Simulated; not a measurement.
## A geometry optimisation of C2H6ClGaS with PBE-D3(BJ)/def2-SVP

The starting geometry of this gas-phase singlet was optimised with GFN2-xTB.

```xyz
11

C    -0.4900    0.9468    1.0786
C    -0.1917    0.5341   -2.4582
Cl   -1.9485    0.1032   -2.1473
Ga   -0.5939    1.6706   -0.8197
S    -1.2354    3.7685   -1.2690
H     0.3327    1.4051    1.6325
H    -0.3371   -0.1327    1.0595
H    -1.4193    1.1571    1.6151
H    -1.2499    4.0806    0.0239
H     0.3613   -0.4041   -2.4451
H    -0.1542    0.9636   -3.4600
```

Q: Predict what becomes of its bonds when it is optimised with PBE-D3(BJ)/def2-SVP.

A: A bond breaks, leaving `[CH3][Ga]([SH])[CH2]Cl`. Contacts that open: Cl3–Ga4 (2.46 → 2.93 Å).

The energy falls by 0.31 eV over 22 steps:

```csv
step,E − E(last) (eV)
1,0.306
3,0.043
6,0.006
8,0.002
10,0.001
13,0.000
15,0.000
17,0.000
20,0.000
22,0.000
```

Final geometry (Å):

```xyz
11

C    -0.5026    0.9746    1.0563
C    -0.2984    0.5525   -2.4047
Cl   -1.8392   -0.4313   -2.3843
Ga   -0.5795    1.6753   -0.7837
S    -1.1583    3.7781   -1.2438
H     0.5514    0.9488    1.4018
H    -0.8978   -0.0604    1.0741
H    -1.0864    1.5997    1.7588
H    -1.3949    4.1081    0.0569
H     0.5483   -0.1581   -2.3594
H    -0.2688    1.1055   -3.3617
```

The end wasn't checked by frequencies. Run with an electronic-structure code, 55 s on 2 threads of Arm Neoverse V2, with other jobs on the host.
